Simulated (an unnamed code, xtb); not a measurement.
## Two isomers of C4H5NO2S

We compare a, `CNc1csc(=O)o1`, a singlet, with b, `COc1ncoc1S`, a singlet. Both are isolated molecules in the gas phase, relaxed with B3LYP/def2-SVP; the shapes shown needn't be the lowest conformers.

a (Å):

| atom | x (Å) | y (Å) | z (Å) |
| --- | --- | --- | --- |
| C | 0.0099 | 2.5146 | 2.1186 |
| C | -0.5683 | 0.1658 | 1.8260 |
| C | 0.6615 | -0.3668 | 1.6306 |
| C | -1.2436 | -2.0167 | 1.4626 |
| N | -0.9546 | 1.4390 | 2.1401 |
| O | -2.0375 | -2.8981 | 1.3436 |
| O | -1.6136 | -0.7122 | 1.7316 |
| S | 0.5361 | -2.1063 | 1.3406 |
| H | 0.8145 | 2.3179 | 2.8466 |
| H | -0.4841 | 3.4505 | 2.4132 |
| H | 0.4797 | 2.6610 | 1.1255 |
| H | -1.9114 | 1.6599 | 1.8864 |
| H | 1.6173 | 0.1472 | 1.6472 |

b (Å):

```xyz
13

C    -0.4540    2.6664    1.7960
C    -0.2974    0.3161    1.7836
C    -1.7964   -1.1112    2.2204
C     0.2758   -0.9238    1.6449
N    -1.6128    0.1708    2.1495
O     0.3206    1.4936    1.5931
O    -0.6978   -1.8407    1.9282
S     1.8755   -1.5097    1.2119
H     0.2135    3.5141    1.5932
H    -0.8289    2.7263    2.8310
H    -1.3184    2.7004    1.1127
H    -2.7012   -1.6572    2.4791
H     2.3650   -0.2585    1.0569
```

Task: Estimate E(b) − E(a) at the level CCSD(T)/def2-SVP + ΔMP2/def2-TZVPP.

Result: Calculated at CCSD(T)/def2-SVP + ΔMP2/def2-TZVPP: E(b) − E(a) = +20.4 kcal/mol, so structure a lies lower.

Level by level:

```tsv
level	geometry	E(b) − E(a) (kcal/mol)	departure from the last row (kcal/mol)	job, with rough time for the two
GFN2-xTB	GFN2-xTB	+7.9	−12.5	optimisation
HF/STO-3G	GFN2-xTB	+3.5	−16.9	single point, 0.32 s
r2SCAN-D4/def2-SVP	GFN2-xTB	+22.6	+2.2	single point, 3.1 s
B3LYP/def2-SVP	B3LYP/def2-SVP	+20.8	+0.4	optimisation, 30 s
HF/def2-SVP	B3LYP/def2-SVP	+20.0	−0.4	part of the CCSD(T) run
MP2/def2-SVP	B3LYP/def2-SVP	+19.2	−1.3	part of the CCSD(T) run
CCSD(T)/def2-SVP	B3LYP/def2-SVP	+18.7	−1.7	single point
CCSD(T)/def2-SVP + ΔMP2/def2-TZVPP	B3LYP/def2-SVP	+20.4		single point, 60 s
```

As drawn, b has 2 C∷N, 2 C∷O, 1 C∷C, 1 S–H in place of 2 C–N, 1 C=C, 1 C–S, 1 C=O, 1 N–H (∷ is an aromatic bond). Structure a has a 5-membered ring, b a 5-membered ring (with an aromatic ring).

The levels shown agree on the order. The largest departure from CCSD(T)/def2-SVP + ΔMP2/def2-TZVPP is that of HF/STO-3G, 16.9 kcal/mol. The last row adds to CCSD(T) the change of the MP2 difference between the two basis sets, here +1.7 kcal/mol.

With thermal terms from frequencies at re-optimised GFN2-xTB minima (ideal gas, soft modes damped towards free rotors, one conformer each, 298.15 K, 1 atm): the zero-point term adds −1.6 kcal/mol; ΔH is +19.0 and ΔG +18.4 kcal/mol.

The correlated steps freeze 12 core orbitals. Codes used: unnamed code, xtb 6.7.1; the last row on 4 threads of Arm Neoverse V2 on a shared host.
